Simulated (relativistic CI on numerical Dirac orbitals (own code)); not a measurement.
Calculated levels, No47+

Computed by Dirac-Coulomb-Breit CI, separate exchange-only KLI orbitals for each configuration, QED by a radiative potential, unscaled Slater integrals (own radial code, finite nucleus).

Configurations in the expansion (outside the closed core [Ar] 3d10): 4s2 4p6 4d10 4f9, 4s2 4p6 4d9 4f10, 4s2 4p6 4d8 4f11, 4s2 4p6 4d10 4f8 5s, 4s2 4p5 4d10 4f10, 4s2 4p6 4d10 4f7 5s2, 4s2 4p6 4d10 4f8 5p, 4s2 4p6 4d10 4f8 5d, 4s 4p6 4d10 4f10, 4p6 4d10 4f11, 4s 4p5 4d10 4f11, 4p6 4d10 4f9 5s2. Levels of other configurations are missing.

The lowest level is 4s2 4p6 4d10 4f9 4I°_15/2, with 39 % of that term; Hund's rules for 4s2 4p6 4d10 4f9 give 6H° with J = 15/2, of which the calculation keeps J, while another term leads.

| No. | Configuration | Term | J | E (eV) | % | Landé g | Lifetime (s) |
| --- | --- | --- | --- | --- | --- | --- | --- |
| 1 | 4s2 4p6 4d10 4f9 | 4I° | 15/2 | 0.0000 | 39 | 1.189 |  |
| 2 | 4s2 4p6 4d10 4f9 | 4F° | 9/2 | 4.3240 | 36 | 1.198 |  |
| 3 | 4s2 4p6 4d10 4f9 | 4G° | 11/2 | 6.0685 | 40 | 1.204 | 6.18e+00 |
| 4 | 4s2 4p6 4d10 4f9 | 2P° | 3/2 | 8.0541 | 28 | 1.173 |  |
| 5 | 4s2 4p6 4d10 4f9 | 2D° | 5/2 | 13.6774 | 29 | 1.130 | 4.22e-02 |
| 6 | 4s2 4p6 4d10 4f9 | 2F° | 7/2 | 15.8481 | 30 | 1.173 | 1.07e-01 |
| 7 | 4s2 4p6 4d10 4f9 | 6H° | 13/2 | 20.4199 | 56 | 1.190 | 6.28e-06 |
| 8 | 4s2 4p6 4d10 4f9 | 6H° | 15/2 | 22.0375 | 40 | 1.115 | 7.38e-06 |
| 9 | 4s2 4p6 4d10 4f9 | 6F° | 11/2 | 23.5310 | 41 | 1.292 | 1.50e-05 |
| 10 | 4s2 4p6 4d10 4f9 | 4F° | 7/2 | 24.2061 | 34 | 1.124 | 6.46e-06 |
| 11 | 4s2 4p6 4d10 4f9 | 6F° | 9/2 | 24.6501 | 27 | 1.157 | 6.93e-06 |
| 12 | 4s2 4p6 4d10 4f9 | 4K° | 17/2 | 26.1206 | 47 | 1.101 | 3.16e-05 |
| 13 | 4s2 4p6 4d10 4f9 | 4D° | 1/2 | 26.6496 | 52 | 0.236 | 7.57e-06 |
| 14 | 4s2 4p6 4d10 4f9 | 4M° | 21/2 | 27.0561 | 56 | 1.086 |  |
| 15 | 4s2 4p6 4d10 4f9 | 4L° | 19/2 | 27.3027 | 49 | 1.093 | 1.21e-01 |
| 16 | 4s2 4p6 4d10 4f9 | 4D° | 5/2 | 27.3545 | 42 | 1.294 | 1.15e-05 |
| 17 | 4s2 4p6 4d10 4f9 | 4H° | 13/2 | 29.7838 | 33 | 1.084 | 2.04e-05 |
| 18 | 4s2 4p6 4d10 4f9 | 2I° | 11/2 | 30.2872 | 24 | 1.072 | 9.71e-06 |
| 19 | 4s2 4p6 4d10 4f9 | 2H° | 9/2 | 30.5450 | 26 | 1.057 | 8.80e-06 |
| 20 | 4s2 4p6 4d10 4f9 | 4G° | 5/2 | 30.9235 | 26 | 1.063 | 8.96e-06 |
| 21 | 4s2 4p6 4d10 4f9 | 4P° | 3/2 | 31.7674 | 32 | 1.378 | 8.75e-06 |
| 22 | 4s2 4p6 4d10 4f9 | 2K° | 15/2 | 32.3699 | 41 | 1.056 | 4.29e-04 |
| 23 | 4s2 4p6 4d10 4f9 | 2F° | 7/2 | 32.9678 | 24 | 1.273 | 2.79e-05 |
| 24 | 4s2 4p6 4d10 4f9 | 2H° | 9/2 | 33.1610 | 36 | 0.986 | 9.33e-05 |
| 25 | 4s2 4p6 4d10 4f9 | 2D° | 3/2 | 34.0214 | 37 | 0.837 | 5.62e-05 |
| 26 | 4s2 4p6 4d10 4f9 | 2F° | 5/2 | 34.2584 | 33 | 0.949 | 7.03e-05 |
| 27 | 4s2 4p6 4d10 4f9 | 4G° | 7/2 | 34.6874 | 30 | 1.077 | 1.58e-05 |
| 28 | 4s2 4p6 4d10 4f9 | 2H° | 11/2 | 35.3406 | 31 | 1.081 | 3.98e-05 |
| 29 | 4s2 4p6 4d10 4f9 | 2I° | 13/2 | 36.4218 | 42 | 1.050 | 2.36e-05 |
| 30 | 4s2 4p6 4d10 4f9 | 2L° | 17/2 | 39.5250 | 43 | 1.058 | 2.96e-04 |
| 31 | 4s2 4p6 4d10 4f9 | 2H° | 11/2 | 40.8882 | 28 | 1.070 | 1.76e-05 |
| 32 | 4s2 4p6 4d10 4f9 | 2G° | 7/2 | 40.9070 | 29 | 1.014 | 1.46e-05 |
| 33 | 4s2 4p6 4d10 4f9 | 4I° | 13/2 | 41.4037 | 29 | 1.040 | 6.47e-05 |
| 34 | 4s2 4p6 4d10 4f9 | 4G° | 9/2 | 41.9912 | 39 | 1.115 | 1.25e-05 |
| 35 | 4s2 4p6 4d10 4f9 | 2K° | 15/2 | 43.5010 | 37 | 1.064 | 4.80e-05 |
| 36 | 4s2 4p6 4d10 4f9 | 2H° | 9/2 | 43.7617 | 40 | 0.987 | 9.30e-05 |
| 37 | 4s2 4p6 4d10 4f9 | 6H° | 11/2 | 43.8552 | 46 | 1.175 | 3.55e-06 |
| 38 | 4s2 4p6 4d10 4f9 | 4D° | 5/2 | 43.9918 | 29 | 1.271 | 9.73e-06 |
| 39 | 4s2 4p6 4d10 4f9 | 4F° | 7/2 | 44.2466 | 29 | 1.152 | 3.05e-05 |
| 40 | 4s2 4p6 4d10 4f9 | 4P° | 3/2 | 45.1213 | 24 | 1.280 | 8.01e-06 |
| 41 | 4s2 4p6 4d10 4f9 | 6F° | 9/2 | 45.1350 | 37 | 1.243 | 3.78e-06 |
| 42 | 4s2 4p6 4d10 4f9 | 2F° | 5/2 | 45.2121 | 35 | 0.973 | 1.31e-05 |
| 43 | 4s2 4p6 4d10 4f9 | 4I° | 15/2 | 46.4873 | 26 | 1.068 | 3.84e-06 |
| 44 | 4s2 4p6 4d10 4f9 | 2F° | 7/2 | 46.8571 | 31 | 1.107 | 3.35e-06 |
| 45 | 4s2 4p6 4d10 4f9 | 6F° | 3/2 | 47.0727 | 43 | 1.209 | 5.79e-06 |
| 46 | 4s2 4p6 4d10 4f9 | 2I° | 11/2 | 47.3548 | 32 | 1.042 | 8.30e-05 |
| 47 | 4s2 4p6 4d10 4f9 | 6H° | 13/2 | 47.3936 | 29 | 1.111 | 4.04e-06 |
| 48 | 4s2 4p6 4d10 4f9 | 4F° | 5/2 | 48.2441 | 21 | 1.031 | 3.68e-06 |
| 49 | 4s2 4p6 4d10 4f9 | 4K° | 17/2 | 48.7309 | 42 | 1.064 | 6.55e-06 |
| 50 | 4s2 4p6 4d10 4f9 | 4M° | 19/2 | 49.1491 | 70 | 1.060 | 7.71e-06 |
| 51 | 4s2 4p6 4d10 4f9 | 2I° | 13/2 | 49.2115 | 42 | 1.070 | 5.74e-05 |
| 52 | 4s2 4p6 4d10 4f9 | 2P° | 3/2 | 49.8208 | 28 | 1.100 | 9.74e-06 |
| 53 | 4s2 4p6 4d10 4f9 | 4P° | 1/2 | 50.0260 | 49 | 1.264 | 6.72e-06 |
| 54 | 4s2 4p6 4d10 4f9 | 4F° | 7/2 | 51.1417 | 29 | 1.333 | 8.14e-06 |
| 55 | 4s2 4p6 4d10 4f9 | 2P° | 1/2 | 51.4162 | 43 | 0.894 | 1.50e-05 |
| 56 | 4s2 4p6 4d10 4f9 | 6P° | 5/2 | 51.6294 | 24 | 1.177 | 4.46e-06 |
| 57 | 4s2 4p6 4d10 4f9 | 4G° | 11/2 | 51.7978 | 25 | 1.145 | 4.80e-06 |
| 58 | 4s2 4p6 4d10 4f9 | 4K° | 15/2 | 51.8546 | 39 | 1.070 | 6.28e-06 |
| 59 | 4s2 4p6 4d10 4f9 | 2G° | 7/2 | 51.9209 | 37 | 1.073 | 1.28e-05 |
| 60 | 4s2 4p6 4d10 4f9 | 2O° | 21/2 | 52.0672 | 41 | 1.038 | 9.88e-06 |
| 61 | 4s2 4p6 4d10 4f9 | 2M° | 19/2 | 52.3856 | 36 | 1.049 | 9.02e-06 |
| 62 | 4s2 4p6 4d10 4f9 | 4I° | 9/2 | 52.4000 | 22 | 1.031 | 6.63e-06 |
| 63 | 4s2 4p6 4d10 4f9 | 4I° | 13/2 | 52.4568 | 27 | 1.028 | 6.47e-06 |
| 64 | 4s2 4p6 4d10 4f9 | 2H° | 9/2 | 53.3489 | 38 | 0.997 | 1.84e-05 |
| 65 | 4s2 4p6 4d10 4f9 | 6P° | 3/2 | 53.7913 | 41 | 1.512 | 4.94e-06 |
| 66 | 4s2 4p6 4d10 4f9 | 4K° | 11/2 | 54.4097 | 25 | 1.019 | 5.40e-06 |
| 67 | 4s2 4p6 4d10 4f9 | 4G° | 5/2 | 54.4814 | 43 | 0.859 | 6.88e-06 |
| 68 | 4s2 4p6 4d10 4f9 | 2L° | 17/2 | 54.6984 | 47 | 1.030 | 1.41e-05 |
| 69 | 4s2 4p6 4d10 4f9 | 4F° | 9/2 | 54.7058 | 30 | 1.063 | 7.44e-06 |
| 70 | 4s2 4p6 4d10 4f9 | 4H° | 7/2 | 55.1381 | 38 | 0.927 | 6.59e-06 |

Energies count from the lowest computed level; ° marks odd parity; lifetimes are radiative, by E1, M1, E2, M2 decay to levels of this space only; some are left blank where a channel outside the calculation adds to the decay or the decay crosses a small, uncertain gap.

The mean weight of the leading LS term, summed over parents, in these 70 levels is 36 %, and that of the leading jj configuration (from the same eigenvectors) 88 %, so jj coupling describes them better and the LS labels are nominal.

At this charge energies of transitions that change n are usually good to better than 1 %, and those within a shell (Δn = 0) to a few per cent.

LS names give the leading component of a level, which can be under half, so a name can repeat, a term be missing and a line seem to break the LS rules.

Timing: the calculation behind this took 15 s on one thread (processor not recorded).
